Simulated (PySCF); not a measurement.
Isomers of C4H3F3O2, mass 140.009 u with the commonest isotopes. Computed with CAM-B3LYP/def2-SVPD in PySCF (dipole) on a GFN2-xTB geometry, gas phase. One conformer each, none proved a minimum here; rigid rotors.

Question: Order these by radius of gyration √(Σ m r²/M), largest first.
A. `O=C1CO[C@@H]1C(F)(F)F`
B. `[CH3:1][O:2][C:3](=[O:4])[C:5]([F:6])=[C:7]([F:8])[F:9]` with C1–O2–C3–O4 0°, O2–C3–C5–F6 0°
C. `[O:1]=[C:2]([OH:3])/[CH:4]=[CH:5]/[C:6]([F:7])([F:8])[F:9]` with O1–C2–O3–H 0°, O1–C2–C4–C5 0°
D. `O=C1OC[C@H]1C(F)(F)F`

Answer: C (2.337 Å), B (2.132 Å), D (1.891 Å), A (1.869 Å).

Question: Order these by out-of-plane moment Σ m c² = (Ia + Ib − Ic)/2, smallest first.
A. `[O:1]=[C:2]([OH:3])/[CH:4]=[CH:5]/[C:6]([F:7])([F:8])[F:9]` with O1–C2–O3–H 0°, O1–C2–C4–C5 0°
B. `O=C1CO[C@@H]1C(F)(F)F`
C. `[CH3:1][O:2][C:3](=[O:4])[C:5]([F:6])=[C:7]([F:8])[F:9]` with C1–O2–C3–O4 0°, O2–C3–C5–F6 0°
D. `O=C1OC[C@H]1C(F)(F)F`

Answer: C (1.59 u·Å²), A (43.90 u·Å²), D (49.80 u·Å²), B (51.67 u·Å²).

Question: Order these by rotational constant C, largest first.
A. `O=C1CO[C@@H]1C(F)(F)F`
B. `[O:1]=[C:2]([OH:3])/[CH:4]=[CH:5]/[C:6]([F:7])([F:8])[F:9]` with O1–C2–O3–H 0°, O1–C2–C4–C5 0°
C. `[CH3:1][O:2][C:3](=[O:4])[C:5]([F:6])=[C:7]([F:8])[F:9]` with C1–O2–C3–O4 0°, O2–C3–C5–F6 0°
D. `O=C1OC[C@H]1C(F)(F)F`

Answer: A (1156 MHz), D (1120 MHz), C (796.2 MHz), B (701.2 MHz).

```
               SMILES  point group  Ia (u·Å²)  Ib (u·Å²)  Ic (u·Å²)      κ  μa (D)  μb (D)  μc (D)
 O=C1OC[C@H]1C(F)(F)F           C1     180.22     370.43     451.06  -0.71    0.60    3.42    1.87
O=C1CO[C@@H]1C(F)(F)F           C1     187.29     353.41     437.35  -0.64    1.84    1.39    0.63
    COC(=O)C(F)=C(F)F           Cs     151.97     485.92     634.71  -0.81    1.77    0.68    0.00
  O=C(O)/C=C/C(F)(F)F           Cs     133.25     675.28     720.72  -0.97    2.09    1.16    0.00
```

Run times: 4 timed runs behind this (TDDFT CAM-B3LYP/def2-SVPD; inputs of 12 atoms) took 38 to 56 s of wall time each, on one thread (processor not recorded).
